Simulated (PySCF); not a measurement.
C4H11BO3.
SMILES: `CCOB(OC)OC`

Theory: PySCF, TDDFT B3LYP/def2-SVPD, vertical, gas phase, core orbitals frozen in the response. Isolated species at its PBE0-D3(BJ)/def2-SVP geometry (one conformer only). Torsions of this conformer, `[CH3:1][CH2:2][O:3][B:4]([O:5][CH3:6])[O:7][CH3:8]`: C1–C2–O3–B4 83°, C2–O3–B4–O5 -178°, O3–B4–O5–C6 3°, O3–B4–O7–C8 179°.

```json
{"state": "S1", "E (eV)": "7.20", "λ (nm)": "172.2", "f": "0.0027", "|μ| (D)": "0.31", "main configurations (H = HOMO, L = LUMO)": "H→L (65%), H-1→L (32%)"}
{"state": "S2", "E (eV)": "7.24", "λ (nm)": "171.3", "f": "0.0068", "|μ| (D)": "0.50", "main configurations (H = HOMO, L = LUMO)": "H-1→L (65%), H→L (32%)"}
{"state": "S3", "E (eV)": "7.96", "λ (nm)": "155.8", "f": "0.035", "|μ| (D)": "1.08", "main configurations (H = HOMO, L = LUMO)": "H→L+1 (70%), H-1→L+2 (24%)"}
{"state": "S4", "E (eV)": "7.97", "λ (nm)": "155.5", "f": "0.0006", "|μ| (D)": "0.14", "main configurations (H = HOMO, L = LUMO)": "H-2→L (84%)"}
{"state": "S5", "E (eV)": "8.05", "λ (nm)": "154.1", "f": "0.019", "|μ| (D)": "0.79", "main configurations (H = HOMO, L = LUMO)": "H-1→L+2 (47%), H-1→L+1 (20%), H→L+1 (18%)"}
{"state": "S6", "E (eV)": "8.08", "λ (nm)": "153.4", "f": "0.015", "|μ| (D)": "0.70", "main configurations (H = HOMO, L = LUMO)": "H→L+2 (66%), H-1→L+2 (15%)"}
```

The lowest singlet comes at 172 nm (695 kJ/mol) in the vacuum ultraviolet; it is very weak; its leading configuration is HOMO→LUMO (65%). The strongest level in the table is S3 at 7.96 eV (156 nm, f = 0.035). Löwdin shares by element: HOMO oxygen 63% or more, carbon 14% or more (atoms not listed hold the other 22%); LUMO boron 37%, carbon 22% or more (atoms not listed hold the other 41%). Weighted by f, the mean energy of these states is 7.92 eV. The oscillator strengths of these states sum to 0.079; summed over the whole spectrum of an exact calculation they would give the number of electrons, 64 (Thomas–Reiche–Kuhn). The listed states span 0.88 eV, and the widest gap between neighbours is 0.72 eV (S2 to S3). No computed singlet lies in the visible range (380 to 750 nm); the lowest, at 172 nm, stands 3.94 eV above its violet end (3.26 eV). Only the lowest 6 singlets were computed, as vertical energies without vibronic structure.

Rough CPU time on one thread of a shared machine: about 2.3 min.

Timing: the TDDFT B3LYP/def2-SVPD run behind this (19 atoms in its input) needed 2.4 min of wall time on one thread (processor not recorded).
